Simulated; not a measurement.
Calculated with an electronic-structure code (gas phase, PBE0-D4/def2-TZVP geometries, no zero-point term in ΔE). CCSD(T)/CBS adds triple-zeta CCSD(T) − MP2 to the extrapolated MP2 energy (def2 sets, frozen cores). This one scheme is used for every species. Each species was taken in one conformer, which may not be the lowest.

`OC(F)([SiH3])S` + NH₃ → `NC(F)([SiH3])S` + H₂O  (substitution at a C–O bond)

```
         species  CCSD(T)/def2-TZVPP energy (Eh)
`OC(F)([SiH3])S`                      -902.68277
             NH₃                       -56.47595
`NC(F)([SiH3])S`                      -882.82557
             H₂O                       -76.33701
```

Work out ΔE.

ΔE = (-882.82557) + (-76.33701) − (-902.68277) − (-56.47595) = -0.00386 Eh = -10.1 kJ/mol. CCSD(T)/CBS gives -12.9 kJ/mol.

Largest T1 diagnostic among the species: 0.013.

The D4 term adds −4.2 kJ/mol with B3LYP and −2.2 kJ/mol with PBE0; it sums over pairs of atoms, weighted by their polarisabilities, and B3LYP, whose exchange is more repulsive, gets the larger term. In def2-TZVPP, CCSD(T) changes the Hartree–Fock value by −7.4 kJ/mol (the triples alone add −0.3 kJ/mol) and MP2 changes it by −11.9 kJ/mol.

B3LYP here is the variant with VWN-RPA as its local correlation; programs differ in this.

Wall-clock times of runs on species here (3 to 11 atoms): PBE0-D4/def2-TZVPP single point (4 runs), 0.2 to 3.4 s each; CCSD(T)/def2-TZVPP single point (4 runs), 0.3 s to 3.2 min each. They ran on 2 to 4 threads of various AMD EPYC and Arm Neoverse processors (where recorded). Some hosts were shared, and the program was a development build.
